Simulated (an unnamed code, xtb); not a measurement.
GFN2-xTB against PBE0-D3(BJ) for BH(CH3)2, multiplicity 1. Each level is taken at its own relaxed geometries (xtb for GFN2-xTB; the unnamed code for the rest; where no basis is named, def2-TZVP; correlated levels with the program's default frozen cores; DFT functionals carry a dispersion term only where D3 is named).

The structure compared is the lowest at PBE0-D3(BJ) among those that both levels reach and that pass the checks made (modes over 15 cm⁻¹, clear bonding, no singlet with degenerate open orbitals and, where defined, T1 under 0.022 for singlets or 0.03 for open shells and <S²> within 0.1 of the pure value). Its geometry at PBE0-D3(BJ):

```xyz
10

B      0.5510     0.1578     0.0064
C     -0.1783    -0.0318     1.3694
H     -1.2688    -0.0567     1.3101
H      0.1430    -1.0189     1.7393
H      0.1364     0.6768     2.1396
C     -0.1431    -0.0442    -1.3731
H      0.5063    -0.4872    -2.1323
H     -1.0938    -0.5813    -1.3375
H     -0.3645     0.9705    -1.7416
H      1.7119     0.4773     0.0198
```
Charge 0, spin multiplicity 1.

```
quantity                                                      GFN2-xTB  PBE0-D3(BJ)    MP2  GFN2-xTB − PBE0-D3(BJ)
------------------------------------------------------------  --------  -----------  -----  ----------------------
Cs saddle (mode on H atoms) above the C2 minimum (kcal/mol)        0.2          0.3      -                    -0.2
C2v saddle (mode on H atoms) above the C2 minimum (kcal/mol)       0.0          0.1      -                    -0.1
mean B–H bond (Å)                                                1.174        1.204  1.200                  -0.030
mean C–B bond (Å)                                                1.571        1.557  1.563                  +0.014
mean C–H bond (Å)                                                1.089        1.096  1.094                  -0.007
highest mode (cm⁻¹)                                               3037         3133   3174                     -96
harmonic zero-point energy (kcal/mol)                            52.71        52.94  53.64                   -0.23
```

A dash: that level gave no like point that passes the checks.

Energy differences are electronic, without zero-point terms. The ab initio and DFT runs are restricted. MP2 started from a stationary point reached with PBE0-D3(BJ)/def2-TZVP. Only some starts were tried; other isomers or loose complexes may lie lower. Modes are matched by rank, not by symmetry. 

PBE0-D3(BJ) is itself an approximate functional, so these are differences between two approximations. Differences are taken before rounding.
Bonds are judged by distance (1.2 times the sum of covalent radii, 1.32 for bridging hydrogen, 1.5 where pieces are held stiffly; atoms across a flat four-ring of two O, N, S or halogen bridges, and doubly bridged s-block atoms, are not joined).
